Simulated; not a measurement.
Values are calculated unless marked as measured or tabulated.
Es, 99 electrons, occupied as [Rn] 5f11 7s2 (the NIST ground configuration).

Code: a radial shooting solver on a logarithmic mesh with Libxc functionals. Model: scalar-relativistic Kohn-Sham, PBE, spin-unpolarised, spherical densities, finite nucleus; Fermi nuclear charge, rms radius 5.85 fm (estimated from 0.836 A^(1/3) + 0.57 fm).

Energy parts (eV):
| part | energy |
|---|---|
| total | -919595.78 |
| kinetic | 1117478.10 |
| electron-nucleus | -2361204.96 |
| Hartree | 338826.62 |
| exchange-correlation | -14695.55 |

Orbitals (lengths in bohr, moments of r in powers of bohr; r(90%) holds 90 % of the orbital's charge):
orbital  occ.  eigenvalue (eV)  r(90%)
1s          2        -138987.2  0.0228
2s          2        -26747.92  0.0802
2p          6        -21602.94  0.0799
3s          2        -6908.308   0.195
3p          6        -5503.724   0.207
3d         10        -4418.649   0.195
4s          2        -1832.171   0.406
4p          6        -1374.669   0.446
4d         10        -961.3553   0.471
4f         14        -540.6946   0.476
5s          2        -418.3670   0.814
5p          6        -272.1834   0.930
5d         10        -131.5261    1.10
6s          2         -57.9254    1.82
6p          6         -24.5549    2.38
5f         11          -4.5618    1.89
7s          2          -3.9991    5.81

The highest occupied level is 7s at -3.999 eV. Summed over all electrons, <r^2> = 89.42 bohr^2, which gives a Langevin (diamagnetic) susceptibility term of -70.8 x 10^-6 cm^3/mol.

The calculation behind this took 0.25 s on one thread (processor not recorded).
